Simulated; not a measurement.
Results of a calculation; reference values are marked as such.
Kinetic energies: the exact non-interacting value of the Kohn-Sham orbitals and orbital-free approximations, as 100 (|E| - |E exact|)/|E exact|, negative where the magnitude is too small. Species: Cn [Rn] 5f14 6d10 7s2; Mo [Kr] 4d5 5s1; Cm3+ [Rn] 5f7; Ag+ [Kr] 4d10; Mg2+ [Ne]. Code: a radial shooting solver on a logarithmic mesh with Libxc functionals. Model: non-relativistic Kohn-Sham, exchange-only LDA, spin-polarised, spherical densities, point nucleus. Every spin shell is full or empty, so the densities are truly spherical. Functionals are evaluated on that one density, not self-consistently.

| functional | Cn | Mo | Cm3+ | Ag+ | Mg2+ |
|---|---|---|---|---|---|
| exact (hartree) | 40918.2 | 3969.33 | 28375.3 | 5190.33 | 197.471 |
| Thomas-Fermi | -4.13 | -5.58 | -4.34 | -5.39 | -7.94 |
| TF + vW | +27.45 | +38.42 | +28.94 | +36.98 | +58.55 |
| TF + vW/5 | +2.18 | +3.22 | +2.32 | +3.08 | +5.36 |
| LC94 | +0.04 | +0.07 | +0.04 | +0.07 | +0.06 |
| APBEK | +0.05 | +0.13 | +0.06 | +0.12 | +0.19 |
| Perdew 92 | -0.62 | -0.68 | -0.63 | -0.68 | -0.54 |
| Thakkar | -0.87 | -0.51 | -0.82 | -0.55 | -0.05 |
| Pearson | -0.74 | -0.98 | -0.77 | -0.94 | -2.01 |
| LKT | +14.02 | +20.51 | +14.86 | +19.62 | +34.32 |
| DePristo-Kress | -0.20 | -0.07 | -0.19 | -0.09 | -0.04 |
| Ernzerhof | -0.45 | -0.38 | -0.45 | -0.40 | +0.29 |

Timing: 5 timed runs behind this needed 0.15 to 0.53 s of wall time each (median 0.31 s), on one thread (processor not recorded).
